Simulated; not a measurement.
The numbers below are computed, except where a source is named.
Md27+, configuration [Xe] 4f14 5d6 (the NIST ground configuration). Level of theory: Dirac Kohn-Sham, PBE, spin-unpolarised, spherical densities, finite nucleus; open shells fill j = l - 1/2 first; Fermi nuclear charge, rms radius 5.89 fm (estimated from 0.836 A^(1/3) + 0.57 fm) (a radial shooting solver on a logarithmic mesh with Libxc functionals).

Unscreened Slater integrals over Kohn-Sham orbitals (eV). Large and small components are both included.

integral,value
"F0(5d5/2,5d5/2)",37.240
"F2(5d5/2,5d5/2)",19.752
"F4(5d5/2,5d5/2)",13.676
"F0(5d5/2,5d3/2)",37.723
"F2(5d5/2,5d3/2)",19.972
"G2(5d5/2,5d3/2)",19.875
"G4(5d5/2,5d3/2)",13.766
"F0(5d5/2,5p3/2)",38.477
"F2(5d5/2,5p3/2)",20.410
"G1(5d5/2,5p3/2)",25.840
"G3(5d5/2,5p3/2)",16.506
"F0(5d5/2,5p1/2)",40.218
"G3(5d5/2,5p1/2)",15.128
"F0(5d3/2,5d3/2)",38.235
"F2(5d3/2,5d3/2)",20.254
"F0(5d3/2,5p3/2)",39.030
"F2(5d3/2,5p3/2)",20.768
"G1(5d3/2,5p3/2)",26.351
"G3(5d3/2,5p3/2)",16.868
"F0(5d3/2,5p1/2)",40.894
"G1(5d3/2,5p1/2)",25.251
"F0(5p3/2,5p3/2)",39.906
"F2(5p3/2,5p3/2)",21.463
"F0(5p3/2,5p1/2)",41.935
"G2(5p3/2,5p1/2)",20.637
"F0(5p1/2,5p1/2)",44.539

The calculation behind this took 0.13 s (wall time) on one thread (processor not recorded).
